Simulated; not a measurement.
Results of a calculation; reference values are marked as such.
All-electron atom: the phosphorus ion P+ in [Ne] 3s1 3p3 (not the ground configuration). Level of theory: scalar-relativistic Kohn-Sham, BLYP, spin-polarised, spherical densities, finite nucleus; open shells are filled with parallel spins first; Fermi nuclear charge, rms radius 3.1889 fm (a radial shooting solver on a logarithmic mesh with Libxc functionals).

Unscreened Slater integrals over Kohn-Sham orbitals (cm^-1). They are taken over the spin-up orbitals.

| integral | value |
|---|---|
| F0(3p,3p) | 96061 |
| F2(3p,3p) | 48809 |
| F0(3p,3s) | 102560 |
| G1(3p,3s) | 67868 |
| F0(3p,2p) | 130760 |
| F2(3p,2p) | 21189 |
| G0(3p,2p) | 8652.6 |
| G2(3p,2p) | 8473.9 |
| F0(3p,2s) | 129490 |
| G1(3p,2s) | 6683.6 |
| F0(3s,3s) | 110630 |
| F0(3s,2p) | 146850 |
| G1(3s,2p) | 10706 |
| F0(3s,2s) | 145770 |
| G0(3s,2s) | 8542.6 |
| F0(2p,2p) | 416080 |
| F2(2p,2p) | 191520 |
| F0(2p,2s) | 396040 |
| G1(2p,2s) | 235360 |
| F0(2s,2s) | 382920 |

Derived for the open shells (J is the average intra-shell exchange parameter used in DFT+U). 3p: J = F2/5 = 9762 cm^-1.

The run behind this took 0.18 s of wall time on one thread (processor not recorded).
